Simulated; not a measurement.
C2H8N2Si, SMILES `CNC(=N)[SiH3]`. Total charge 0; spin multiplicity 1.

Cartesian coordinates in Å:
```
C -1.933 0.569 -0.627
N -0.649 -0.085 -0.640
C 0.257 0.128 0.352
N 0.008 0.994 1.265
Si 1.894 -0.821 0.225
H -2.528 0.282 0.246
H -1.797 1.651 -0.585
H -2.474 0.310 -1.537
H -0.540 -0.904 -1.210
H 0.779 1.069 1.921
H 2.883 -0.017 -0.536
H 1.702 -2.122 -0.475
H 2.399 -1.054 1.601
```

(1) List the harmonic frequencies (cm⁻¹, unscaled) at PBE0-D4/def2-TZVP. (Best estimate.)

(2) Is this a minimum?

(3) Give the ideal-gas thermochemistry at 298.15 K and 1 bar (rigid rotor, harmonic oscillator; point group C1, symmetry number 1).

Answers

(1) Computed: 67, 124, 136, 190, 290, 345, 428, 470, 639, 701, 797, 834, 916, 934, 943, 1023, 1143, 1177, 1196, 1326, 1443, 1464, 1500, 1553, 1652, 2207, 2234, 2244, 3040, 3109, 3153, 3531, 3684.

(2) Yes, all 33 modes are real.

(3) Zero-point energy 266.1 kJ/mol; H(298) − E = 288.5 kJ/mol; entropy 352.8 J/(mol·K), of which translation 164.7, rotation 111.2, vibration 76.9; G(298) − E = 183.3 kJ/mol. Modes under 100 cm⁻¹ are hindered rotations or soft bends, so the harmonic entropy is rough.

Wall-clock times of runs on this molecule (13 atoms): PBE0-D4/def2-TZVP relaxation, 40 s; PBE0-D4/def2-TZVP vibrational analysis, 3 min. They ran on 4 threads of Arm Neoverse V2. The hosts were shared, and the program was a development build.
